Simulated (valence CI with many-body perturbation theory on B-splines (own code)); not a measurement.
# Level structure of Lv¹¹⁺

Method: relativistic CI+MBPT: five valence electrons over a frozen Dirac-Fock core [Rn] 5f14, a basis of 7 s, 7 p, 8 d, 6 f, 4 g, 1 h functions for each j, with the one-electron correlation potential Σ1, the two-electron term Σ2, the three-electron term Σ3, Breit, model QED; selected CI, second order for the rest, scaled by the run's own slope (own B-spline code, finite nucleus).

No measured spectrum was set against this ion. As an estimate, terms of the open shell hold to 2 to 4 % of their energy, and close levels can change places. Among the levels kept, up to 1200 cm⁻¹ of a level comes from second order outside the variational space, and about a tenth of that is noise between levels of different J, which matters for small intervals. Excitations out of the core, of the other parity, are not computed and may begin above about 45.6 eV (a cautious bound); beyond it only levels of the ground parity were kept, without lifetimes. The start configuration was taken from a lighter ion of the sequence.

Levels 46 to 90 of 125, with energies above the lowest level, (6d3/2^4 6d5/2) J=5/2. "Leading %" is the weight of the configuration and term that name the level; weights of strongly mixed levels are sums over their largest components and can fall short. In the jj column 3d3/2^4 stands for four electrons in 3d with j = 3/2. Lifetimes count E1, E2, E3, M1 and M2 decay at the calculated energies, and are blank where another channel may lead or the interval is too uncertain; long ones can be off by a factor of two.

```tsv
No.	Configuration	Term	J	E (eV)	Leading %	Lifetime	Second component	Leading jj
46	6d5	2D	5/2	29.784	41	67.7 μs	22 % 6d5 2F	6d5/2^5 (90 %)
47	6d4.7s	6D	5/2	30.691	37	31.9 μs	18 % 6d4.7s 2D	6d3/2^2 6d5/2^2 7s (79 %)
48	6d4.7s	6D	9/2	30.821	36	39.6 μs	35 % 6d4.7s 4H	6d3/2^2 6d5/2^2 7s (92 %)
49	6d4.7s	6D	1/2	31.012	37	28.8 μs	25 % 6d4.7s 4P	6d3/2^2 6d5/2^2 7s (89 %)
50	6d4.7s	6D	7/2	31.021	42	34.9 μs	20 % 6d4.7s 4G	6d3/2^2 6d5/2^2 7s (80 %)
51	6d4.7s	4H	11/2	31.873	62	39.2 μs	30 % 6d4.7s 4G	6d3/2^2 6d5/2^2 7s (98 %)
52	6d4.7s	4F	3/2	31.954	25	28.4 μs	20 % 6d4.7s 6D	6d3/2^2 6d5/2^2 7s (90 %)
53	6d4.7s	4H	7/2	32.456	32	28.0 μs	19 % 6d4.7s 4D	6d3/2^2 6d5/2^2 7s (97 %)
54	6d4.7s	4H	13/2	32.575	54	32.2 μs	45 % 6d4.7s 2I	6d3/2^2 6d5/2^2 7s (97 %)
55	6d4.7s	4D	5/2	32.831	47	25.6 μs	35 % 6d4.7s 4G	6d3/2^2 6d5/2^2 7s (96 %)
56	6d4.7s	4D	3/2	32.850	63	19.9 μs	29 % 6d4.7s 4P	6d3/2^2 6d5/2^2 7s (96 %)
57	6d4.7s	4F	5/2	33.127	46	28.3 μs	26 % 6d4.7s 4D	6d3/2^2 6d5/2^2 7s (94 %)
58	6d4.7s	2H	9/2	33.214	34	26.5 μs	24 % 6d4.7s 4G	6d3/2^2 6d5/2^2 7s (94 %)
59	6d4.7s	4D	1/2	33.570	68	21.7 μs	20 % 6d4.7s 2P	6d3/2^2 6d5/2^2 7s (96 %)
60	6d4.7s	2F	7/2	33.585	34	22.4 μs	28 % 6d4.7s 4D	6d3/2^2 6d5/2^2 7s (94 %)
61	6d4.7s	2G	9/2	33.723	46	23.0 μs	22 % 6d4.7s 4G	6d3/2^2 6d5/2^2 7s (93 %)
62	6d4.7s	2I	11/2	33.839	54	29.3 μs	37 % 6d4.7s 2H	6d3/2^2 6d5/2^2 7s (98 %)
63	6d4.7s	2G	7/2	34.343	67	27.5 μs	15 % 6d4.7s 4G	6d3/2^2 6d5/2^2 7s (93 %)
64	6d4.7p	4D°	1/2	34.422	37	404 ps	24 % 6d4.7p 2P°	6d3/2^4 7p1/2 (96 %)
65	6d4.7s	2D	3/2	34.551	28	21.7 μs	28 % 6d4.7s 2P	6d3/2^2 6d5/2^2 7s (84 %)
66	6d4.7s	2F	5/2	34.607	42	22.6 μs	18 % 6d4.7s 4P	6d3/2^2 6d5/2^2 7s (92 %)
67	6d4.7s	4F	9/2	35.386	65	22.9 μs	20 % 6d4.7s 2G	6d3/2^2 6d5/2^2 7s (90 %)
68	6d4.7s	4F	3/2	35.398	58	29.4 μs	23 % 6d4.7s 2D	6d3/2^2 6d5/2^2 7s (94 %)
69	6d4.7s	4P	5/2	35.493	36	20.4 μs	19 % 6d4.7s 2F	6d3/2^2 6d5/2^2 7s (92 %)
70	6d4.7s	2F	7/2	36.944	34	19.4 μs	28 % 6d4.7s 2G	6d3/2^2 6d5/2^2 7s (88 %)
71	6d4.7s	2D	5/2	37.395	38	20.9 μs	24 % 6d4.7s 4P	6d3/2^2 6d5/2^2 7s (85 %)
72	6d4.7s	2D	3/2	38.157	34	17.8 μs	28 % 6d4.7s 2P	6d3/2^2 6d5/2^2 7s (87 %)
73	6d4.7s	6D	9/2	38.521	25	21.1 μs	24 % 6d4.7s 2G	6d3/2 6d5/2^3 7s (83 %)
74	6d4.7s	4F	7/2	38.674	28	19.5 μs	19 % 6d4.7s 6D	6d3/2 6d5/2^3 7s (82 %)
75	6d4.7s	4P	1/2	39.294	50	19.6 μs	33 % 6d4.7s 2S	6d3/2^2 6d5/2^2 7s (63 %)
76	6d4.7s	4G	11/2	39.321	59	25.6 μs	32 % 6d4.7s 4H	6d3/2 6d5/2^3 7s (98 %)
77	6d4.7s	2I	13/2	39.799	54	22.2 μs	45 % 6d4.7s 4H	6d3/2 6d5/2^3 7s (97 %)
78	6d4.7p	4P°	1/2	39.948	37	389 ps	20 % 6d4.7p 6F°	6d3/2^3 6d5/2 7p1/2 (97 %)
79	6d4.7s	2D	3/2	39.975	30	17.5 μs	28 % 6d4.7s 4P	6d3/2 6d5/2^3 7s (85 %)
80	6d4.7s	4D	1/2	40.018	52	16.1 μs	23 % 6d4.7s 2P	6d3/2 6d5/2^3 7s (88 %)
81	6d4.7s	4D	5/2	40.058	28	15.7 μs	27 % 6d4.7s 2F	6d3/2 6d5/2^3 7s (94 %)
82	6d4.7s	4D	7/2	40.140	41	15.8 μs	24 % 6d4.7s 2G	6d3/2 6d5/2^3 7s (97 %)
83	6d4.7p	6F°	3/2	40.688	39	205 ps	34 % 6d4.7p 4D°	6d3/2^3 6d5/2 7p1/2 (96 %)
84	6d4.7s	4P	5/2	40.943	34	19.8 μs	27 % 6d4.7s 4F	6d3/2 6d5/2^3 7s (87 %)
85	6d4.7s	2G	9/2	41.115	52	16.3 μs	18 % 6d4.7s 2H	6d3/2 6d5/2^3 7s (94 %)
86	6d4.7s	2H	11/2	41.155	57	18.2 μs	35 % 6d4.7s 2I	6d3/2 6d5/2^3 7s (98 %)
87	6d4.7s	4D	7/2	41.259	30	18.3 μs	24 % 6d4.7s 2F	6d3/2 6d5/2^3 7s (95 %)
88	6d4.7s	4F	3/2	41.429	38	17.0 μs	28 % 6d4.7s 2P	6d3/2 6d5/2^3 7s (95 %)
89	6d4.7s	2D	5/2	42.074	39	17.0 μs	33 % 6d4.7s 2F	6d3/2 6d5/2^3 7s (93 %)
90	6d4.7p	6F°	5/2	42.137	20	377 ps	11 % 6d4.7p 4G°	6d3/2^3 6d5/2 7p1/2 (91 %)
```

Where two levels of one J and parity lie close, their mixing, g and order are uncertain.

Timing: the calculation behind this needed 19 min of wall time on one thread of Intel Xeon at 2.3 GHz. The host was shared, so the time is rough.
